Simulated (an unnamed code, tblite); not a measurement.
Isomers of BC₇ (doublet), found by a short tight-binding search and relaxed with PBE-D4/def2-SVP in the unnamed code.

The xTB rows come from tblite.

Run but left out: HF/def2-SVP, MP2/def2-SVP, CCSD/def2-SVP, CCSD(T)/def2-SVP (flagged by the program: large difference); HF/def2-TZVP, HF/def2-SVP, MP2/def2-SVP (A: ⟨S²⟩ 1.23, where a pure state has 0.75); CCSD/def2-SVP, CCSD(T)/def2-SVP (C: ⟨S²⟩ 1.90, where a pure state has 0.75).

Other spin states weren't relaxed.

A:

```xyz
8

B     0.9532   -0.9362    0.6444
C    -0.5544    0.5581   -1.8266
C     0.5065   -0.5129    1.9706
C     0.3732   -0.3507   -1.4196
C    -1.1404    1.1067    0.6567
C    -0.9819    0.9640   -0.6369
C    -0.3299    0.3089    1.3887
C     1.1736   -1.1379   -0.7772
```

B:

```tsv
atom	x (Å)	y (Å)	z (Å)
B1	-0.349	-1.079	-0.673
C2	0.494	-1.439	0.562
C3	0.322	1.036	1.224
C4	-1.289	-0.837	0.520
C5	0.529	1.573	0.092
C6	0.395	1.085	-1.180
C7	0.036	-0.011	-1.710
C8	-0.138	-0.328	1.165
```

C:

```xyz
8

B    -0.997   -0.652    1.695
C    -0.160    1.369    0.450
C    -0.327   -1.547    0.748
C     0.105   -1.374   -0.451
C     1.061    0.746   -1.961
C    -0.547    0.727    1.495
C     0.366    1.051   -0.763
C     0.498   -0.320   -1.213
```

Estimate their order by electronic energy at PBE0-D4/def2-TZVP, counted from the lowest.

A (0.0) < C (124.8) < B (310.3), in kJ/mol.

Do the other levels pick the same lowest one?

Not GFN2-xTB. Energies above each level's lowest (kJ/mol):

| level | A | B | C |
| --- | --- | --- | --- |
| GFN1-xTB | 0.0 | 208.3 | 33.3 |
| GFN2-xTB | 28.1 | 200.5 | 0.0 |
| LDA (SPW92)/def2-TZVP | 0.0 | 291.1 | 112.9 |
| PBE-D4/def2-TZVP | 0.0 | 296.2 | 112.5 |
| r2SCAN-D4/def2-TZVP | 0.0 | 318.9 | 124.3 |
| PBE0-D4/def2-TZVP | 0.0 | 310.3 | 124.8 |
Point groups (tolerance 0.1 Å): A Cs, B Cs, C Cs. Lower isomers may exist.

Cost: timed runs behind this (inputs of 8 atoms), wall time on Arm Neoverse V2. Among them: PBE-D4/def2-TZVP single point in the unnamed code (3 runs), 4.5 to 5.5 s each on 4 threads; r2SCAN-D4/def2-TZVP single point in the unnamed code (3 runs), 8.5 to 25 s each on 4 threads; PBE0-D4/def2-TZVP single point in the unnamed code (3 runs), 8 to 17 s each on 4 threads. The hosts were shared, and the unnamed code was a development build.
